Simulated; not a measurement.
The numbers below are computed, except where a source is named.
Db III, configuration [Rn] 5f13 6d2 7s1 7p1 (not the ground configuration).

Code: a radial shooting solver on a logarithmic mesh with Libxc functionals. Model: scalar-relativistic Kohn-Sham, PBE, spin-unpolarised, spherical densities, point nucleus.

Energy parts (hartree):
| part | energy |
|---|---|
| total | -39517.5703 |
| kinetic | 50227.5750 |
| electron-nucleus | -103390.0930 |
| Hartree | 14248.0498 |
| exchange-correlation | -603.1020 |

Orbitals (lengths in bohr, moments of r in powers of bohr; r(max) is where P^2 peaks):
| orbital | occ. | eigenvalue (hartree) | r(max) |
|---|---|---|---|
| 1s | 2 | -5968.291 | 0.006166 |
| 2s | 2 | -1178.769 | 0.03864 |
| 2p | 6 | -919.7504 | 0.03476 |
| 3s | 2 | -310.5208 | 0.1108 |
| 3p | 6 | -240.7858 | 0.1176 |
| 3d | 10 | -193.3655 | 0.09690 |
| 4s | 2 | -85.93199 | 0.2457 |
| 4p | 6 | -63.34382 | 0.2703 |
| 4d | 10 | -45.26931 | 0.2728 |
| 4f | 14 | -27.59754 | 0.2316 |
| 5s | 2 | -21.40753 | 0.4950 |
| 5p | 6 | -14.05904 | 0.5603 |
| 5d | 10 | -7.69685 | 0.6203 |
| 6s | 2 | -4.05217 | 1.013 |
| 6p | 6 | -2.24155 | 1.232 |
| 5f | 13 | -1.85864 | 0.7175 |
| 7s | 1 | -0.86289 | 2.372 |
| 6d | 2 | -0.83861 | 1.667 |
| 7p | 1 | -0.53314 | 3.141 |

The highest occupied level is 7p at -14.507 eV. Summed over all electrons, <r^2> = 68.95 bohr^2, which gives a Langevin (diamagnetic) susceptibility term of -54.6 x 10^-6 cm^3/mol. The density falls to 0.001 e/bohr^3 at r = 4.53 bohr.

The run behind this took 0.19 s of wall time on one thread (processor not recorded).
